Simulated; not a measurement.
A set of 12 reactions (ligand exchange), with CCSD(T)/CBS values in kJ/mol:

| reaction | ΔE |
| --- | --- |
| `CC(C)[NH][AlH][Cl]` + H–F → `CC(C)[NH][AlH][F]` + HCl | -17.2 |
| `C[Si](C)(Cl)/C=C\[Si](F)(F)Cl` + HCl → `C[Si](C)(Cl)Cl` + `C=C[Si](F)(F)Cl` | -111.1 |
| `N=C([SiH3])[SiH3]` + `C=C(F)S` → `C=C(F)S[SiH3]` + `N=C[SiH3]` | -70.1 |
| `F[Si](F)([SiH3])Cl` + `[OH][Al]([SH])[SH]` → `[SiH3][O][Al]([SH])[SH]` + `F[SiH](F)Cl` | -116.4 |
| `C[B](C)[AlH2]` + H–F → `CB(C)F` + `[AlH3]` | -188.1 |
| `O[SiH]([SiH3])CCl` + `NC(Cl)=[Se]` → `[SiH3]NC(Cl)=[Se]` + `O[SiH2]CCl` | -53.6 |
| `OB(O)[SiH2]F` + `C#CO` → `C#CO[SiH2]F` + `OBO` | -139.9 |
| `[OH][In]([OH])[F]` + H–F → `[OH][In]([F])[F]` + H₂O | -20.0 |
| `O[Si](Cl)(Br)Br` + H–F → `O[Si](F)(Cl)Br` + HBr | -52.4 |
| `C=CBBr` + HBr → `BrBBr` + `C=C` | -49.0 |
| `[NH2][AlH][Cl]` + `N[SiH3]` → `[SiH3][NH][AlH][Cl]` + NH₃ | -10.4 |
| `BrC[SiH]1C=N1` + HBr → `Br[SiH]1C=N1` + `CBr` | -95.7 |

Gas-phase electronic energies from the program, PBE0-D4/def2-TZVP geometries. CBS: MP2 limit from def2 TZ/QZ plus the TZ coupled-cluster correction, frozen cores. This one scheme is used for every species. DFT in def2-TZVPP. B3LYP here is the variant with VWN-RPA as its local correlation; programs differ in this. def2 core potentials past Kr. For Br, In, Se outer-core shells are correlated without core-valence functions, which leaves a few kJ/mol of doubt a bond. Scalar relativity is left out up to krypton. One conformer a species, not always the lowest.

(1) Give the mean, mean absolute and largest difference (level minus CCSD(T)/CBS, kJ/mol) for: PBE0-D4, B3LYP-D4, ωB97X-V, ωB97M-V, r2SCAN, PBE0, B3LYP, HF/def2-TZVPP, SCS-MP2/def2-TZVPP, CCSD/def2-TZVPP, CCSD(T)/def2-TZVPP, HF/CBS(def2), MP2/CBS(def2), CCSD/CBS(def2). (An estimate is asked.)

The largest T1 diagnostic in the set is 0.018, for `[OH][In]([F])[F]` (customary mark 0.02).

CCSD(T)/CBS is a level of theory with its own doubt, and the functionals carry their triple-zeta basis error, so these figures describe this set and don't rank the functionals.

Results:

(1) The calculation gave: 
```json
{"level": "PBE0-D4", "mean": "5.8", "mean absolute": "6.6", "largest": "18.8"}
{"level": "B3LYP-D4", "mean": "0.2", "mean absolute": "4.6", "largest": "-9.9"}
{"level": "ωB97X-V", "mean": "-0.4", "mean absolute": "4.7", "largest": "-10.8"}
{"level": "ωB97M-V", "mean": "-1.6", "mean absolute": "3.2", "largest": "-13.5"}
{"level": "r2SCAN", "mean": "-0.8", "mean absolute": "5.8", "largest": "-10.7"}
{"level": "PBE0", "mean": "3.9", "mean absolute": "6.7", "largest": "18.8"}
{"level": "B3LYP", "mean": "-3.2", "mean absolute": "7.7", "largest": "-16.3"}
{"level": "HF/def2-TZVPP", "mean": "-13.6", "mean absolute": "15.9", "largest": "-34.0"}
{"level": "SCS-MP2/def2-TZVPP", "mean": "-4.9", "mean absolute": "5.3", "largest": "-14.6"}
{"level": "CCSD/def2-TZVPP", "mean": "-2.2", "mean absolute": "3.3", "largest": "-11.4"}
{"level": "CCSD(T)/def2-TZVPP", "mean": "-0.5", "mean absolute": "2.8", "largest": "-7.8"}
{"level": "HF/CBS(def2)", "mean": "-14.8", "mean absolute": "17.2", "largest": "-33.9"}
{"level": "MP2/CBS(def2)", "mean": "-2.3", "mean absolute": "5.0", "largest": "9.9"}
{"level": "CCSD/CBS(def2)", "mean": "-1.7", "mean absolute": "2.1", "largest": "-4.2"}
```

Wall times of runs on species here (2 to 18 atoms): PBE0-D4/def2-TZVPP single point (42 runs), 0.15 to 22 s each on 2 to 4 threads, plus one NVIDIA H100 GPU for 3 of the runs; B3LYP-D4/def2-TZVPP single point (42 runs), 0.25 to 32 s each on 2 to 4 threads, plus one NVIDIA H100 GPU for 3 of the runs; wB97X-V/def2-TZVPP single point (42 runs), 0.4 to 75 s each on 2 to 4 threads, plus one NVIDIA H100 GPU for 3 of the runs; wB97M-V/def2-TZVPP single point (42 runs), 0.55 to 35 s each on 2 to 4 threads, plus one NVIDIA H100 GPU for 3 of the runs; CCSD(T)/def2-TZVPP single point (42 runs), 0.25 s to 9.5 min each on 2 to 4 threads, plus one NVIDIA H100 GPU for 3 of the runs; PBE0-D4/def2-TZVP vibrational analysis (35 runs), 0.8 s to 4.3 min each on 2 to 4 threads. They ran on various AMD EPYC, Arm Neoverse and Intel Xeon processors (where recorded). Some hosts and some GPUs were shared, and the program was a development build.
